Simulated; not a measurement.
Cl, 17 electrons, occupied as [Ne] 3s1.75 3p5 4p0.25 (fractional occupations, a model configuration).

Method: non-relativistic Kohn-Sham, PBE, spin-polarised, spherical densities, point nucleus; open shells are filled with parallel spins first; computed with a radial shooting solver on a logarithmic mesh with Libxc functionals.

Energy parts (eV):
| part | energy |
|---|---|
| total | -12511.272 |
| kinetic | 12496.155 |
| electron-nucleus | -29730.765 |
| Hartree | 5482.347 |
| exchange-correlation | -759.009 |

Orbitals (lengths in bohr, moments of r in powers of bohr):
orbital  occ.  eigenvalue (eV)      <r^4>    <r^2>
1s up       1        -2743.192  0.0003247  0.01123
1s down     1        -2742.967  0.0003246  0.01123
2s up       1        -253.6369     0.1010   0.2367
2s down     1        -253.4204     0.1008   0.2365
2p up       3        -194.2649    0.09153   0.2070
2p down     3        -193.9818    0.09119   0.2068
3s up       1         -23.2769      12.22    2.694
3s down  0.75         -21.9623      12.74    2.737
3p up       3         -11.1326      27.61    3.813
3p down     2          -9.9568      30.67    3.980
4p up    0.25          -0.5815      34800    145.4

The highest occupied level is 4p up at -0.582 eV. The electron density at the nucleus is 3222 e/bohr^3.

Time and hardware: the run behind this took 0.3 s (wall time) on one thread (processor not recorded).
